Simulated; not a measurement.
Mc, configuration [Rn] 5f14 6d10 7s2 7p3 (a chosen configuration; the ground configuration is not known).

Method: scalar-relativistic Kohn-Sham, BP86, spin-polarised, spherical densities, finite nucleus; open shells are filled with parallel spins first (spin-orbit coupling, left out, can overturn this in heavy ions); Fermi nuclear charge, rms radius 6.1 fm (estimated from 0.836 A^(1/3) + 0.57 fm); computed with a radial shooting solver on a logarithmic mesh with Libxc functionals.

Energy parts (eV):
part                       energy
total                 -1372286.47
kinetic                1862247.36
electron-nucleus      -3698014.84
Hartree                 483143.92
exchange-correlation    -19662.92

Orbitals (lengths in bohr, moments of r in powers of bohr; r(max) is where P^2 peaks):
orbital  occ.  eigenvalue (eV)    r(max)      <r^2>
1s up       1        -206870.2  0.004877  0.0001275
1s down     1        -206870.2  0.004877  0.0001275
2s up       1        -42697.69   0.03246   0.001846
2s down     1        -42697.68   0.03246   0.001846
2p up       3        -31422.10   0.03069   0.001988
2p down     3        -31422.09   0.03069   0.001988
3s up       1        -11524.61   0.09458    0.01210
3s down     1        -11524.60   0.09458    0.01210
3p up       3        -8528.668    0.1042    0.01490
3p down     3        -8528.656    0.1042    0.01490
3d up       5        -6812.067   0.08664    0.01282
3d down     5        -6812.057   0.08664    0.01282
4s up       1        -3341.671    0.2100    0.05397
4s down     1        -3341.655    0.2100    0.05397
4p up       3        -2373.707    0.2376    0.06974
4p down     3        -2373.691    0.2376    0.06974
4d up       5        -1721.524    0.2407    0.07538
4d down     5        -1721.507    0.2407    0.07538
4f up       7        -1130.104    0.2023    0.06765
4f down     7        -1130.087    0.2023    0.06765
5s up       1        -894.1633    0.4170     0.2060
5s down     1        -894.1327    0.4170     0.2060
5p up       3        -569.7837    0.4818     0.2808
5p down     3        -569.7560    0.4818     0.2808
5d up       5        -329.7072    0.5289     0.3576
5d down     5        -329.6720    0.5289     0.3576
6s up       1        -176.4146    0.8168     0.8257
6s down     1        -176.3345    0.8168     0.8258
5f up       7        -111.8595    0.5768     0.4972
5f down     7        -111.8107    0.5767     0.4972
6p up       3         -85.8149    0.9938      1.296
6p down     3         -85.7464    0.9940      1.294
6d up       5         -21.7645     1.254      2.501
6d down     5         -21.4441     1.251      2.438
7s up       1         -18.8536     1.816      4.818
7s down     1         -17.8332     1.797      4.666
7p up       3          -4.8935     2.662      11.94
7p down     0          -3.3431     2.633      13.12

The highest occupied level is 7p up at -4.894 eV. Summed over all electrons, <r^2> = 94.55 bohr^2, which gives a Langevin (diamagnetic) susceptibility term of -74.9 x 10^-6 cm^3/mol. The spin density at the nucleus is -169.2 e/bohr^3 (1s -4.6, 2s 2.3, 3s 1.3, 4s 0.2, 5s 1.2, 6s 2.1, 7s -171.8). Spin moment in Bohr magnetons: 3. The electron density at the nucleus is 5.387e+07 e/bohr^3 (large components only). The density falls to 0.001 e/bohr^3 at r = 4.89 bohr.

The run behind this took 0.49 s of wall time on one thread of Arm Neoverse N1. The host was shared, so the time is rough.
